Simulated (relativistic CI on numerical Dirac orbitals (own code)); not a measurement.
Am LXXXVIII: computed level list

Method of calculation: Dirac-Coulomb-Breit CI, separate exchange-only KLI orbitals for each configuration, model QED (radiative potential, 1s self-energy scaled to tabulated hydrogen-like ionisation energies), unscaled Slater integrals (own radial code, finite nucleus).

Configurations in the expansion (outside the closed core 1s2): 2s2 2p4, 2s 2p5, 2p6, 2s2 2p3 3s, 2s2 2p3 3p, 2p5 3s, 2s2 2p3 3d, 2p5 3p, 2p5 3d, 2s 2p4 3s, 2s 2p4 3p, 2s 2p4 3d, 2s2 2p3 4s, 2s2 2p3 4p, 2s2 2p3 4d, 2s2 2p3 4f. Levels of other configurations are missing.

The lowest level is 2s2 2p4 3P_2, with 67 % of that term; Hund's rules for 2s2 2p4 give 3P with J = 2, in agreement.

```csv
No.,Configuration,Term,J,E (eV),%,Next component (%),Landé g,jj configuration (%)
1,2s2 2p4,3P,2,0.0,67,33 1D,1.276,2p3/2^2 (100)
2,2s2 2p4,1S,0,90.2,66,34 3P,,2p3/2^2 (100)
3,2s2 2p4,3P,1,4632.7,100,,1.447,2p1/2 2p3/2^3 (100)
4,2s2 2p4,1D,2,4649.1,67,33 3P,1.096,2p1/2 2p3/2^3 (100)
5,2s 2p5,3P°,2,5249.6,100,,1.433,2s 2p3/2^3 (100)
6,2s 2p5,1P°,1,5373.6,65,35 3P°,1.121,2s 2p3/2^3 (100)
7,2s2 2p4,3P,0,9340.2,66,34 1S,,2p3/2^4 (100)
8,2s 2p5,3P°,0,9906.8,100,,,2s 2p1/2 2p3/2^4 (100)
9,2s 2p5,3P°,1,9950.6,65,35 1P°,1.236,2s 2p1/2 2p3/2^4 (100)
10,2p6,1S,0,10676.8,100,,,closed (100)
11,2s2 2p3 3s,3P°,2,14110.9,49,23 5S°,1.451,2p3/2 3s (100)
12,2s2 2p3 3s,1P°,1,14123.9,33,28 3D°,1.105,2p3/2 3s (100)
13,2s2 2p3 3p,3D,2,14297.2,26,22 1D,1.118,2p3/2 3p1/2 (100)
14,2s2 2p3 3p,3P,1,14297.5,33,19 5P,1.436,2p3/2 3p1/2 (100)
15,2s2 2p3 3p,3D,3,15633.0,51,23 5P,1.293,2p3/2 3p3/2 (100)
16,2s2 2p3 3p,3P,1,15634.5,34,29 1P,1.298,2p3/2 3p3/2 (100)
17,2s2 2p3 3p,3P,2,15676.2,46,22 1D,1.291,2p3/2 3p3/2 (100)
18,2s2 2p3 3p,3P,0,15715.1,68,32 1S,,2p3/2 3p3/2 (100)
19,2s2 2p3 3d,3D°,2,15795.5,33,29 3F°,1.017,2p3/2 3d3/2 (100)
20,2s2 2p3 3d,3F°,3,15805.2,27,23 1F°,1.034,2p3/2 3d3/2 (100)
21,2s2 2p3 3d,3D°,1,15811.8,37,27 3P°,1.037,2p3/2 3d3/2 (100)
22,2s2 2p3 3d,3P°,0,15821.5,66,23 5D°,,2p3/2 3d3/2 (100)
23,2s2 2p3 3d,3F°,4,16095.8,52,23 5D°,1.215,2p3/2 3d5/2 (100)
24,2s2 2p3 3d,3D°,2,16112.5,34,29 3P°,1.194,2p3/2 3d5/2 (100)
25,2s2 2p3 3d,3D°,3,16131.9,49,21 1F°,1.197,2p3/2 3d5/2 (100)
26,2s2 2p3 3d,1P°,1,16152.2,31,30 3D°,1.091,2p3/2 3d5/2 (100)
27,2s2 2p3 3s,5S°,2,18730.3,54,35 3D°,1.555,2p1/2 2p3/2^2 3s (100)
28,2s2 2p3 3s,3S°,1,18747.6,56,44 3D°,1.273,2p1/2 2p3/2^2 3s (100)
29,2s2 2p3 3s,3D°,3,18751.9,100,,1.272,2p1/2 2p3/2^2 3s (100)
30,2s2 2p3 3s,1D°,2,18766.0,68,31 3D°,0.989,2p1/2 2p3/2^2 3s (100)
31,2s2 2p3 3s,3P°,0,18838.0,100,,,2p1/2 2p3/2^2 3s (100)
32,2s2 2p3 3s,3P°,1,18841.1,67,33 1P°,1.270,2p1/2 2p3/2^2 3s (100)
33,2s2 2p3 3p,5P,1,18909.4,46,22 3D,1.609,2p1/2 2p3/2^2 3p1/2 (100)
34,2s2 2p3 3p,3F,2,18916.2,33,28 3P,1.166,2p1/2 2p3/2^2 3p1/2 (100)
35,2s2 2p3 3p,3F,3,18929.2,44,33 1F,1.050,2p1/2 2p3/2^2 3p1/2 (100)
36,2s2 2p3 3p,3P,2,19002.3,49,22 1D,1.270,2p1/2 2p3/2^2 3p1/2 (99)
37,2s2 2p3 3p,3D,1,19012.0,74,22 1P,0.603,2p1/2 2p3/2^2 3p1/2 (100)
38,2s2 2p3 3p,3P,0,19092.0,66,34 1S,,2p1/2 2p3/2^2 3p1/2 (99)
39,2s 2p4 3s,5P,3,19265.2,68,32 3D,1.498,2s 2p3/2^2 3s (100)
40,2s 2p4 3s,3P,2,19311.8,57,19 3D,1.332,2s 2p3/2^2 3s (100)
41,2s 2p4 3s,3S,1,19426.6,66,20 5P,1.945,2s 2p3/2^2 3s (100)
42,2s 2p4 3s,1P,1,19438.3,35,34 3D,0.941,2s 2p3/2^2 3s (100)
43,2s 2p4 3s,3P,2,19451.1,58,20 1D,1.330,2s 2p3/2^2 3s (100)
44,2s 2p4 3p,3D°,3,19459.9,41,23 5D°,1.277,2s 2p3/2^2 3p1/2 (100)
45,2s 2p4 3p,5P°,2,19461.8,29,26 3P°,1.537,2s 2p3/2^2 3p1/2 (100)
46,2s 2p4 3s,1S,0,19485.9,66,34 3P,,2s 2p3/2^2 3s (99)
47,2s 2p4 3p,3P°,1,19614.9,50,24 1P°,1.280,2s 2p3/2^2 3p1/2 (100)
48,2s 2p4 3p,3P°,1,19617.1,33,22 3D°,1.275,2s 2p3/2^2 3p1/2 (100)
49,2s 2p4 3p,3P°,0,19617.8,77,19 5D°,,2s 2p3/2^2 3p1/2 (100)
50,2s 2p4 3p,3D°,2,19618.0,31,25 3F°,1.016,2s 2p3/2^2 3p1/2 (100)
51,2s2 2p3 3p,5P,3,20253.8,55,23 3F,1.357,2p1/2 2p3/2^2 3p3/2 (100)
52,2s2 2p3 3p,3P,0,20255.3,100,,,2p1/2 2p3/2^2 3p3/2 (100)
53,2s2 2p3 3p,3P,2,20257.3,40,30 3D,1.402,2p1/2 2p3/2^2 3p3/2 (100)
54,2s2 2p3 3p,1P,1,20270.9,54,25 3D,0.920,2p1/2 2p3/2^2 3p3/2 (100)
55,2s2 2p3 3p,3F,4,20273.1,100,,1.199,2p1/2 2p3/2^2 3p3/2 (100)
56,2s2 2p3 3p,3D,3,20274.5,72,26 1F,1.187,2p1/2 2p3/2^2 3p3/2 (100)
57,2s2 2p3 3p,3P,1,20333.1,79,9 1P,1.442,2p1/2 2p3/2^2 3p3/2 (100)
58,2s2 2p3 3p,1D,2,20343.5,51,31 3P,1.109,2p1/2 2p3/2^2 3p3/2 (100)
59,2s2 2p3 3p,3P,1,20377.9,52,27 3S,1.486,2p1/2 2p3/2^2 3p3/2 (100)
60,2s2 2p3 3p,3D,2,20378.1,42,37 1D,1.119,2p1/2 2p3/2^2 3p3/2 (100)
61,2s2 2p3 3d,5D°,1,20429.0,48,36 3D°,1.031,2p1/2 2p3/2^2 3d3/2 (100)
62,2s2 2p3 3d,3F°,2,20429.5,41,35 5D°,1.026,2p1/2 2p3/2^2 3d3/2 (100)
63,2s2 2p3 3d,5D°,0,20432.1,55,24 3P°,,2p1/2 2p3/2^2 3d3/2 (100)
64,2s2 2p3 3d,3G°,3,20433.3,43,27 3D°,1.038,2p1/2 2p3/2^2 3d3/2 (100)
65,2s2 2p3 3d,3G°,4,20443.6,50,39 1G°,1.000,2p1/2 2p3/2^2 3d3/2 (100)
66,2s2 2p3 3d,3F°,3,20464.1,39,28 1F°,1.098,2p1/2 2p3/2^2 3d3/2 (100)
67,2s2 2p3 3d,3D°,2,20468.3,39,28 3P°,1.184,2p1/2 2p3/2^2 3d3/2 (95)
68,2s2 2p3 3d,3P°,1,20475.2,44,30 3S°,1.393,2p1/2 2p3/2^2 3d3/2 (92)
69,2s2 2p3 4s,3P°,2,20489.5,47,22 5S°,1.439,2p3/2 4s (95)
70,2s2 2p3 4s,1P°,1,20494.9,30,25 3D°,1.125,2p3/2 4s (92)
```

Energies count from the lowest computed level; ° marks odd parity. Filled j subshells are mostly left out of the jj labels.

The mean weight of the leading LS term, summed over parents, in these 70 levels is 56 %, and that of the leading jj configuration (from the same eigenvectors) 99 %, so the LS labels are nominal.

At this charge energies of transitions that change n are usually good to better than 1 %, and those within a shell (Δn = 0) to a few per cent.

LS names give the leading component of a level, which can be under half, so a name can repeat, a term be missing and a line seem to break the LS rules.

Cost: the calculation behind this needed 1.4 s (wall time) on one thread (processor not recorded).
